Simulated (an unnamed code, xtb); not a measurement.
# C6H5S2+: which of two isomers lies lower

Structure X is `C#CCc1cs[cH+]s1`, a singlet and structure Y is `CC#Cc1cs[cH+]s1`, a singlet. Both are isolated ions in the gas phase, relaxed with B3LYP-D3(BJ)/def2-SVP; the shapes shown needn't be the lowest conformers.

X (Å):

```xyz
13

C     1.9388    0.6907   -1.8264
C     0.9374    0.0478   -2.0442
C    -0.2685   -0.7376   -2.2833
C    -0.6539   -1.5997   -1.1015
C    -1.7273   -2.4405   -1.0209
C    -0.5745   -2.6582    1.2063
S    -1.9283   -3.3055    0.4545
S     0.3400   -1.5515    0.3305
H     2.8293    1.2683   -1.6471
H    -1.1179   -0.0727   -2.5215
H    -0.1309   -1.3925   -3.1622
H    -2.4579   -2.5993   -1.8171
H    -0.2985   -2.9468    2.2246
```

Y (Å):

```xyz
13

C    -1.0460    1.5762   -2.2235
C     0.0707    0.8783   -1.6203
C     1.0067    0.2920   -1.1061
C     2.0963   -0.3806   -0.5331
C     2.1724   -0.9298    0.7292
C     4.4278   -1.4128   -0.2983
S     3.6456   -1.6977    1.1591
S     3.5704   -0.5827   -1.4808
H    -0.9683    2.6603   -2.0372
H    -1.0633    1.4143   -3.3133
H    -1.9996    1.2213   -1.8008
H     1.3612   -0.9040    1.4586
H     5.4530   -1.7546   -0.4677
```

Problem. Which of the two would you expect CCSD(T)/def2-SVP + ΔMP2/def2-TZVPP electronic energies to favour?

Solution. Structure Y; the calculation gives E(Y) − E(X) = −29.2 kJ/mol.

Level by level:

```csv
level,geometry,E(Y) − E(X) (kJ/mol),departure from the last row (kJ/mol),"job, with rough time for the two"
B3LYP-D3(BJ)/def2-SVP,B3LYP-D3(BJ)/def2-SVP,−48.9,−19.7,"optimisation, 88 s"
HF/def2-SVP,B3LYP-D3(BJ)/def2-SVP,−35.3,−6.1,part of the CCSD(T) run
MP2/def2-SVP,B3LYP-D3(BJ)/def2-SVP,−41.9,−12.7,part of the CCSD(T) run
CCSD(T)/def2-SVP,B3LYP-D3(BJ)/def2-SVP,−36.7,−7.5,single point
CCSD(T)/def2-SVP + ΔMP2/def2-TZVPP,B3LYP-D3(BJ)/def2-SVP,−29.2,,"single point, 74 s"
```

As drawn, both hold the same kinds of bond in the same numbers. Structure X has 0 methyl groups, Y 1.

None of the levels shown reverses the order. The largest departure from CCSD(T)/def2-SVP + ΔMP2/def2-TZVPP is that of B3LYP-D3(BJ)/def2-SVP, 19.7 kJ/mol. Levels run at GFN2-xTB geometries aren't shown. The last row adds to CCSD(T) the change of the MP2 difference between the two basis sets, here +7.5 kJ/mol.

With thermal terms from frequencies at re-optimised GFN2-xTB minima (ideal gas, soft modes damped towards free rotors, one conformer each, 298.15 K, 1 atm): the zero-point term adds 0.0 kJ/mol; ΔH is −27.9 and ΔG −32.1 kJ/mol.

The correlated steps freeze 16 core orbitals. Run with the unnamed code, xtb 6.7.1; the last row on 4 threads of Arm Neoverse V2 on a shared host.

Wall-clock times with 13 atoms in the input: unnamed code (10 runs), 0.2 to 70 s each. They ran on 4 threads of Arm Neoverse V2. The machines were shared, so the times are rough. The unnamed code was a development build.
